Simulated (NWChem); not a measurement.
```tsv
	SMILES	formula	geometry optimised at
A	C(#C)CC(O)=O	C4H4O2	PBE0/def2-SVP
B	N[Si@H](Cl)[SiH2]O	Si2NH6OCl	PBE0/def2-SVP
C	N[Si@](O)([SiH3])Cl	Si2NH6OCl	PBE0/def2-SVP
D	O([Si@@H](N)Cl)[SiH3]	Si2NH6OCl	PBE0/def2-SVP
```

**Question.** Rank by solvation free energy in water, lowest first, as NWChem gives it at PBE0/def2-SVP with SMD on gas-phase geometries. Flexible species stand in one conformer each, which need not be the lowest.

**Answer.** A (-7.3 kcal/mol), B (-5.6 kcal/mol), C (-4.4 kcal/mol), D (-0.8 kcal/mol)
